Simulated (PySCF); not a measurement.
## Structure from NMR data

The spectra below were simulated for a compound C$_{5}$H$_{10}$O$_{3}$Si.

¹H NMR (600 MHz, computed): δ 5.82 (q, 1H), 4.50 (s, 3H), 4.10 (s, 3H), 1.97 (d, 3H).

¹³C{¹H} NMR (computed): δ 165.3 (C), 155.8 (C), 133.4 (CH), 56.4 (CH3), 15.0 (CH3).

[PySCF 2.14: NMR shieldings at PBE0/pcSseg-1/GIAO; geometry: GFN2-xTB; averaged over atoms made equivalent by symmetry, fast rotation or ring inversion; one conformer; no solvent model; relativity neglected]

Chemical shifts δ = σref − σ; ¹H (σref 31.72), ¹³C (σref 186.93) vs TMS, all at this level.

Question: Choose the structure that fits.
A. COC(=O)O[C@H]1CC[SiH2]1
B. C[C@@H]1COC(=O)O[C@@H]1[SiH3]
C. C=C[C@H]([SiH3])OC(=O)OC
D. C/C=C(/[SiH3])OC(=O)OC

Answer: D. 

1. The formula gives 2 degrees of unsaturation (no ring in the answer).
2. 5 carbon signals for 5 carbons: no two carbons are equivalent.
3. Carbon types of the structure: 2 × C, 1 × CH, 2 × CH3, leaving 3 H on heteroatoms.
4. δC 165.3: carbonate carbon; it is a carbonyl in resonance with an O or N lone pair, the region of acids, esters and amides.
5. δC 155.8: alkene carbon bearing oxygen; an sp2 carbon further deshielded by the attached heteroatom.
6. δC 133.4: β carbon of an enol-ether or enamine type C=C.
7. δC 15.0: allylic methyl carbon; aliphatic region, no heteroatom directly attached.
8. δH 5.82: hydrogen on a β carbon of an enol-ether or enamine type C=C; attached to an sp2 carbon and in the plane of the double bond.

The others: C[C@@H]1COC(=O)O[C@@H]1[SiH3] would give 6 signals for carbon-bound and other non-exchanging H, not 4; C=C[C@H]([SiH3])OC(=O)OC would give 6 signals for carbon-bound and other non-exchanging H, not 4; COC(=O)O[C@H]1CC[SiH2]1 would give 8 signals for carbon-bound and other non-exchanging H, not 4.

Shifts are as computed. Against solution values, carbons near 30 ppm lie about +3 ppm off and those near 130 ppm about +5 ppm. Of 1211 compounds with measured shifts, 218 miss one by over three times the rms of a fit or turn the order of signals round; such compounds aren't used in these exercises. No couplings were computed; multiplicities are counted from neighbouring protons, with m where these are inequivalent, close in shift, in a saturated or five-membered ring or joined by F or P, and br s for small geminal =CH2 splittings.

Timing: 4 timed runs behind this (PBE0/pcSseg-1 NMR shielding; inputs of 19 atoms) took 51 s to 2.6 min of wall time each, on one thread of AMD EPYC or Intel Xeon Platinum 8488C. The hosts were shared with other jobs, which can slow a run.
